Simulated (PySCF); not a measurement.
SnHMe2(NHtBu): computed shieldings and shifts

SnHMe2(NHtBu), C6H17NSn, point group C1.

Geometry:
```
atom   x (Å)   y (Å)   z (Å)
 Sn1   0.940   1.427   0.125
  H2   1.035   1.575   1.846
  C3   2.875   1.674  -0.778
  H4   3.615   1.015  -0.304
  H5   3.212   2.715  -0.673
  H6   2.814   1.432  -1.849
  C7  -0.467   2.845  -0.664
  H8  -1.430   2.766  -0.141
  H9  -0.626   2.633  -1.731
 H10  -0.085   3.870  -0.555
 N11   0.353  -0.447  -0.478
 C12  -0.642  -1.263   0.210
 C13  -1.864  -0.397   0.514
 C14  -1.052  -2.397  -0.734
 C15  -0.101  -1.859   1.517
 H16   1.157  -1.015  -0.740
 H17  -2.668  -0.994   0.969
 H18  -1.615   0.408   1.227
 H19  -2.248   0.063  -0.408
 H20  -1.445  -1.983  -1.675
 H21  -1.820  -3.044  -0.282
 H22  -0.183  -3.029  -0.979
 H23   0.202  -1.060   2.213
 H24   0.784  -2.485   1.316
 H25  -0.849  -2.488   2.026
```

GIAO calculations in PySCF 2.14 on the PBE0-D3(BJ)/def2-SVP structure: isolated species, scalar relativity only through the core potential, equivalent atoms averaged; basis pcSseg-1 (def2-TZVP on Sn).

**Question.** Give the isotropic shieldings (ppm) with KT2, PBE0.

**Answer.** 
| atoms | environment | KT2 | PBE0 |
| --- | --- | --- | --- |
| N11 | nitrogen bonded to C, Sn, H | 183.8 | 195.4 |
| C12 | carbon bonded to 3 C, N | 129.5 | 134.3 |
| C13/C14/C15 | carbon bonded to C, 3 H | 148.0 | 149.1 |
| C3/C7 | carbon bonded to Sn, 3 H | 187.5 | 190.2 |
| H2 | hydrogen on a Sn bonded to 2 C, N | 25.28 | 25.71 |
| H17/H18/H19/H20/H21/H22/H23/H24/H25 | hydrogen on a carbon bonded to C | 29.97 | 30.14 |
| H4/H5/H6/H8/H9/H10 | hydrogen on a carbon bonded to Sn | 30.96 | 31.10 |
| H16 | hydrogen on a nitrogen bonded to C, Sn | 31.23 | 31.68 |
| HOMO–LUMO gap (eV) | – | 4.60 | 6.85 |

**Question.** And the chemical shifts, against references computed in the same way?

**Answer.** 
```json
{"atoms": "N11", "nucleus, reference": "¹⁵N, NH3", "KT2": "80.5", "PBE0": "70.3"}
{"atoms": "C12", "nucleus, reference": "¹³C, TMS", "KT2": "53.7", "PBE0": "50.2"}
{"atoms": "C13/C14/C15", "nucleus, reference": "¹³C, TMS", "KT2": "35.2", "PBE0": "35.3"}
{"atoms": "C3/C7", "nucleus, reference": "¹³C, TMS", "KT2": "-4.3", "PBE0": "-5.8"}
{"atoms": "H2", "nucleus, reference": "¹H, TMS", "KT2": "5.90", "PBE0": "5.55"}
{"atoms": "H17/H18/H19/H20/H21/H22/H23/H24/H25", "nucleus, reference": "¹H, TMS", "KT2": "1.20", "PBE0": "1.12"}
{"atoms": "H4/H5/H6/H8/H9/H10", "nucleus, reference": "¹H, TMS", "KT2": "0.22", "PBE0": "0.16"}
{"atoms": "H16", "nucleus, reference": "¹H, TMS", "KT2": "-0.05", "PBE0": "-0.41"}
```

**Question.** Which part of the shielding of N11 depends on the functional?

**Answer.** Diamagnetic: KT2 326, PBE0 325 ppm; paramagnetic: KT2 -142, PBE0 -130 ppm. The diamagnetic part, set mainly by inner electrons, hardly moves; the paramagnetic part goes with low-lying magnetically allowed excitations and carries the spread.

Sn is described by an effective core potential, so it has no shielding of its own here; spin–orbit effects on the atoms bonded to it, which can be large, are absent, and the values of these neighbours are rough. Experimental scales use liquid or dissolved standards, which lie at an offset from isolated NH3 (liquid NH3: subtract about 20 ppm).

Wall times with 25 atoms in the input: PBE0/pcSseg-1 Sn:def2-TZVP NMR shielding, 67 s; KT2/pcSseg-1 Sn:def2-TZVP NMR shielding, 73 s. They ran on one thread of Arm Neoverse V2. This isn't a like-for-like benchmark. The hosts were shared with other jobs.
